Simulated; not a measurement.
Fractional charge and spin in the 7p shell of tennessine: the spin-up occupation runs from 2 to 3 and the spin-down occupation from 1 to 2; the fullest corner is Ts, [Rn] 5f14 6d10 7s2 7p(up 3, down 2). All-electron calculation, scalar-relativistic Kohn-Sham, r2SCAN, spin-polarised, spherical densities, finite nucleus; meta-GGA in the generalised Kohn-Sham scheme; Fermi nuclear charge, rms radius of each element as measured or else 0.836 A^(1/3) + 0.57 fm. Program: a radial shooting solver on a logarithmic mesh with Libxc functionals. Energy (eV) minus the two flat planes that join the four corners (they meet along the diagonal where the two added fractions sum to one electron); zero is where a piecewise linear energy would lie.

| down \ up | 2 | 2.25 | 2.5 | 2.75 | 3 |
|---|---|---|---|---|---|
| 1 | 0.000 | -0.717 | -0.952 | -0.711 | 0.000 |
| 1.25 | -0.680 | -0.863 | -0.574 | 0.179 | -0.612 |
| 1.5 | -0.904 | -0.563 | 0.238 | -0.509 | -0.810 |
| 1.75 | -0.676 | 0.178 | -0.521 | -0.779 | -0.604 |
| 2 | 0.000 | -0.646 | -0.856 | -0.637 | 0.000 |

Corners above the fullest one (they belong to Ts+ and the next ion): (up 3, down 1) 9.156 eV, (up 2, down 2) 10.103 eV, (up 2, down 1) 27.270 eV. With half an added electron in each spin the energy lies 0.238 eV from the planes, and with half an added electron in spin up alone -0.952 eV. The planes are only a guide here: the flat-plane condition holds for ground states with one frontier orbital, while this shell is degenerate and averaged over m.

Cost: 25 timed runs behind this took 0.32 to 0.37 s of wall time each (median 0.33 s), on one thread (processor not recorded).
